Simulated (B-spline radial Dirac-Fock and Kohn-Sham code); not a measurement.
# Form factor and incoherent scattering function of Sg⁶³⁺

System: seaborgium as Sg⁶³⁺ in the configuration [Kr] 4d7 (predicted ground configuration).

Method: relativistic Hartree-Fock (Dirac-Fock) wave functions, averaged over the configuration. Computed with a radial B-spline solver. f₀ is the Fourier transform of the spherical electron density, S the Waller-Hartree incoherent function, and s = sin θ/λ. The electron scattering factor follows from the Mott-Bethe formula f_e = 0.023934 Å⁻¹·(Z − f₀)/s².

```
s (Å⁻¹)      f₀       S  f_e (Å)
      0  43.000   0.000        –
   0.05  42.974   0.022  603.384
    0.1  42.897   0.089  151.031
   0.15  42.769   0.199   67.261
    0.2  42.591   0.351   37.941
   0.25  42.363   0.544   24.369
    0.3  42.088   0.777   16.996
   0.35  41.766   1.047   12.550
    0.4  41.400   1.352    9.663
   0.45  40.991   1.690    7.684
    0.5  40.542   2.056    6.267
    0.6  39.534   2.866    4.419
    0.7  38.395   3.759    3.302
    0.8  37.150   4.710    2.575
    0.9  35.823   5.698    2.074
      1  34.436   6.704    1.713
    1.1  33.016   7.712    1.444
    1.2  31.582   8.711    1.237
    1.4  28.758  10.646    0.943
    1.6  26.099  12.476    0.747
    1.8  23.694  14.197    0.608
      2  21.589  15.815    0.505
    2.5  17.616  19.448    0.338
      3  15.011  22.466    0.242
    3.5  13.086  24.885    0.182
      4  11.421  26.846    0.141
      5   8.559  29.948    0.093
      6   6.582  32.379    0.066
```

f₀ starts at the number of electrons, 43, and has fallen to half at s ≈ 2.01 Å⁻¹. The sum of ⟨r²⟩ over the electrons is 1.399 bohr². For an ion f_e diverges as s goes to zero, because of the net charge.
